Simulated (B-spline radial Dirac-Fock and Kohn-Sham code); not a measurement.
# Elastic scattering of 5.25 keV positrons by atomic radon

Model: relativistic (Dirac) partial waves in the static field of the Dirac-Fock atom, without polarisation or absorption potentials. Program: an atomic code on a B-spline grid.

The run's input, task.json:

```json
{"items": [{
  "Z": 86,
  "q": 0,
  "cfg": [[1, 0, 2], [2, 0, 2], [2, 1, 6], [3, 0, 2], [3, 1, 6], [3, 2, 10], [4, 0, 2], [4, 1, 6], [4, 2, 10], [4, 3, 14], [5, 0, 2], [5, 1, 6], [5, 2, 10], [6, 0, 2], [6, 1, 6]],
  "A": 222,
  "rrms": 5.6915,
  "do": "elastic",
  "energies": [[5250.0, 1]],
  "theta": [5, 10, 15, 20, 25, 30, 35, 40, 45, 50, 55, 60, 65, 70, 75, 80, 85, 90, 95, 100, 105, 110, 115, 120, 125, 130, 135, 140, 145, 150, 155, 160, 165, 170, 175]
}]}
```

Run with: `python xray2_run.py task.json out`

| θ (°) | dσ/dΩ (Å²/sr) |
| --- | --- |
| 5 | 12.0 |
| 10 | 1.69 |
| 15 | 0.508 |
| 20 | 0.224 |
| 25 | 0.116 |
| 30 | 0.0672 |
| 35 | 0.0424 |
| 40 | 0.0286 |
| 45 | 0.0203 |
| 50 | 0.0150 |
| 55 | 0.0114 |
| 60 | 0.00895 |
| 65 | 0.00715 |
| 70 | 0.00583 |
| 75 | 0.00483 |
| 80 | 0.00406 |
| 85 | 0.00346 |
| 90 | 0.00298 |
| 95 | 0.00260 |
| 100 | 0.00229 |
| 105 | 0.00203 |
| 110 | 0.00183 |
| 115 | 0.00166 |
| 120 | 0.00151 |
| 125 | 0.00139 |
| 130 | 0.00130 |
| 135 | 0.00121 |
| 140 | 0.00114 |
| 145 | 0.00109 |
| 150 | 0.00104 |
| 155 | 0.00100 |
| 160 | 0.000972 |
| 165 | 0.000950 |
| 170 | 0.000934 |
| 175 | 0.000925 |

The total elastic cross section is 1.39 Å², the first transport cross section 0.0531 Å² and the second, weighted with (3/2) sin²θ, 0.108 Å². The mean deflection is ⟨1 − cos θ⟩ = 0.0382, and 0.75 % of the collisions scatter beyond 90°.

Values without a named source are computed, but for edge energies of neutral atoms, which are taken from tables.
